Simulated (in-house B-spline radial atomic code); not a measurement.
Whole-atom quantities along the 53-electron series, configuration [Kr] 4d10 4f7. Breit and QED terms are first order and not part of the total energy; the density at the nucleus is averaged over the nuclear charge. Computed with an all-electron radial atomic-structure program (B-spline basis): Dirac-Hartree-Fock, average of the configuration, finite nuclei.

For ions that NIST doesn't list, the configuration is carried over from the isoelectronic series.

```json
{"ion": "Cm43+", "Z": "96", "E/Z² (Eh)": "-3.2792", "Σ<r²> (bohr²)": "3.0376", "n(0)/Z³ (bohr⁻³)": "8.4973", "Lamb diamagnetic shielding (ppm)": "13933.8", "repulsion over attraction": "0.093519", "Breit energy (eV)": "1145.28", "self-energy (eV)": "1109.79", "vacuum polarisation (eV)": "-279.55", "Dirac less non-relativistic energy (Eh)": "-2917.6"}
{"ion": "Bk44+", "Z": "97", "E/Z² (Eh)": "-3.2961", "Σ<r²> (bohr²)": "2.9425", "n(0)/Z³ (bohr⁻³)": "8.9542", "Lamb diamagnetic shielding (ppm)": "14186.9", "repulsion over attraction": "0.09231", "Breit energy (eV)": "1189.28", "self-energy (eV)": "1162.73", "vacuum polarisation (eV)": "-297.84", "Dirac less non-relativistic energy (Eh)": "-3068.21"}
{"ion": "Cf45+", "Z": "98", "E/Z² (Eh)": "-3.3131", "Σ<r²> (bohr²)": "2.8516", "n(0)/Z³ (bohr⁻³)": "9.412", "Lamb diamagnetic shielding (ppm)": "14445", "repulsion over attraction": "0.091111", "Breit energy (eV)": "1234.64", "self-energy (eV)": "1218.04", "vacuum polarisation (eV)": "-317.26", "Dirac less non-relativistic energy (Eh)": "-3225.42"}
{"ion": "Es46+", "Z": "99", "E/Z² (Eh)": "-3.3303", "Σ<r²> (bohr²)": "2.7647", "n(0)/Z³ (bohr⁻³)": "9.9227", "Lamb diamagnetic shielding (ppm)": "14708.7", "repulsion over attraction": "0.089918", "Breit energy (eV)": "1281.46", "self-energy (eV)": "1275.85", "vacuum polarisation (eV)": "-338.08", "Dirac less non-relativistic energy (Eh)": "-3389.89"}
{"ion": "Fm47+", "Z": "100", "E/Z² (Eh)": "-3.3476", "Σ<r²> (bohr²)": "2.6815", "n(0)/Z³ (bohr⁻³)": "10.434", "Lamb diamagnetic shielding (ppm)": "14977.8", "repulsion over attraction": "0.088735", "Breit energy (eV)": "1329.73", "self-energy (eV)": "1336.3", "vacuum polarisation (eV)": "-360.19", "Dirac less non-relativistic energy (Eh)": "-3561.51"}
{"ion": "Md48+", "Z": "101", "E/Z² (Eh)": "?", "Σ<r²> (bohr²)": "?", "n(0)/Z³ (bohr⁻³)": "?", "Lamb diamagnetic shielding (ppm)": "?", "repulsion over attraction": "?", "Breit energy (eV)": "?", "self-energy (eV)": "?", "vacuum polarisation (eV)": "?", "Dirac less non-relativistic energy (Eh)": "?"}
{"ion": "No49+", "Z": "102", "E/Z² (Eh)": "-3.3827", "Σ<r²> (bohr²)": "2.5255", "n(0)/Z³ (bohr⁻³)": "11.633", "Lamb diamagnetic shielding (ppm)": "15535.2", "repulsion over attraction": "0.086386", "Breit energy (eV)": "1430.99", "self-energy (eV)": "1465.9", "vacuum polarisation (eV)": "-409.35", "Dirac less non-relativistic energy (Eh)": "-3928.82"}
{"ion": "Lr50+", "Z": "103", "E/Z² (Eh)": "?", "Σ<r²> (bohr²)": "?", "n(0)/Z³ (bohr⁻³)": "?", "Lamb diamagnetic shielding (ppm)": "?", "repulsion over attraction": "?", "Breit energy (eV)": "?", "self-energy (eV)": "?", "vacuum polarisation (eV)": "?", "Dirac less non-relativistic energy (Eh)": "?"}
{"ion": "Rf51+", "Z": "104", "E/Z² (Eh)": "?", "Σ<r²> (bohr²)": "?", "n(0)/Z³ (bohr⁻³)": "?", "Lamb diamagnetic shielding (ppm)": "?", "repulsion over attraction": "?", "Breit energy (eV)": "?", "self-energy (eV)": "?", "vacuum polarisation (eV)": "?", "Dirac less non-relativistic energy (Eh)": "?"}
{"ion": "Db52+", "Z": "105", "E/Z² (Eh)": "-3.4369", "Σ<r²> (bohr²)": "2.3147", "n(0)/Z³ (bohr⁻³)": "13.69", "Lamb diamagnetic shielding (ppm)": "16422", "repulsion over attraction": "0.082912", "Breit energy (eV)": "1595.35", "self-energy (eV)": "1685.22", "vacuum polarisation (eV)": "-496.46", "Dirac less non-relativistic energy (Eh)": "-4543.66"}
{"ion": "Sg53+", "Z": "106", "E/Z² (Eh)": "-3.4554", "Σ<r²> (bohr²)": "2.2499", "n(0)/Z³ (bohr⁻³)": "14.497", "Lamb diamagnetic shielding (ppm)": "16733.2", "repulsion over attraction": "0.081763", "Breit energy (eV)": "1653.77", "self-energy (eV)": "1766.12", "vacuum polarisation (eV)": "-529.83", "Dirac less non-relativistic energy (Eh)": "-4767.56"}
{"ion": "Bh54+", "Z": "107", "E/Z² (Eh)": "-3.4742", "Σ<r²> (bohr²)": "2.1877", "n(0)/Z³ (bohr⁻³)": "15.362", "Lamb diamagnetic shielding (ppm)": "17052.8", "repulsion over attraction": "0.080618", "Breit energy (eV)": "1714.11", "self-energy (eV)": "1851.45", "vacuum polarisation (eV)": "-565.62", "Dirac less non-relativistic energy (Eh)": "-5001.61"}
```

Problem. Fill in the row of Md48+.

Solution. E/Z² (Eh): -3.3651; Σ<r²> (bohr²): 2.6019; n(0)/Z³ (bohr⁻³): 11.013; Lamb diamagnetic shielding (ppm): 15253.3; repulsion over attraction: 0.087557; Breit energy (eV): 1379.56; self-energy (eV): 1399.59; vacuum polarisation (eV): -383.95; Dirac less non-relativistic energy (Eh): -3741.12.

Problem. Fill in the row of Lr50+.

Solution. E/Z² (Eh): -3.4005; Σ<r²> (bohr²): 2.4524; n(0)/Z³ (bohr⁻³): 12.232; Lamb diamagnetic shielding (ppm): 15823.1; repulsion over attraction: 0.085226; Breit energy (eV): 1484; self-energy (eV): 1535.4; vacuum polarisation (eV): -436.26; Dirac less non-relativistic energy (Eh): -4124.47.

Problem. Fill in the row of Rf51+.

Solution. E/Z² (Eh): -3.4186; Σ<r²> (bohr²): 2.3821; n(0)/Z³ (bohr⁻³): 12.936; Lamb diamagnetic shielding (ppm): 16118.8; repulsion over attraction: 0.084066; Breit energy (eV): 1538.79; self-energy (eV): 1608.42; vacuum polarisation (eV): -465.33; Dirac less non-relativistic energy (Eh): -4329.44.

Problem. With what power of Z does the column «self-energy (eV)» change over this range?

Solution. A fit of the logarithm of its size against log Z from Z = 96 to 107 has slope 4.71. One-loop self-energy scales as Z⁴F(Zα), with F falling from low Z to about Z = 90.

Timing: 24 timed runs behind this needed 0.05 to 1.4 s of wall time each (median 0.31 s), on one thread (processor not recorded).
